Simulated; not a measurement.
Results at the PBE0-D4/def2-TZVP geometry: HOMO energy (PBE/def2-TZVPP) -5.60 eV; HOMO–LUMO gap (PBE0/def2-TZVPP) 6.02 eV; size of the dipole moment (PBE/def2-TZVPP) 2.54 D.

Each molecule was computed in one conformer, which needn't be the lowest.

Task: Which molecule gave them?
A. `O[SiH2]C#[C][GeH3]`
B. `[GaH2][CH]1C[CH2][GeH2]1`
C. `C[Si]1(Cl)C[SiH2]1`
D. `C#C[O][GeH2][SiH3]`

Result: D. The others give `[GaH2][CH]1C[CH2][GeH2]1`: -6.11, 5.89, 1.21; `C[Si]1(Cl)C[SiH2]1`: -5.31, 5.14, 2.35; `O[SiH2]C#[C][GeH3]`: -6.87, 7.26, 1.70.

Wall times of runs on species here: PBE0-D4/def2-TZVP vibrational analysis (3 runs), 75 s to 4 min each. They ran on 2 to 4 threads of AMD EPYC 7R13 or Intel Xeon at 2.8 GHz (where recorded), plus one NVIDIA H100 GPU for one of the runs. Some shared hosts and GPUs; development build.
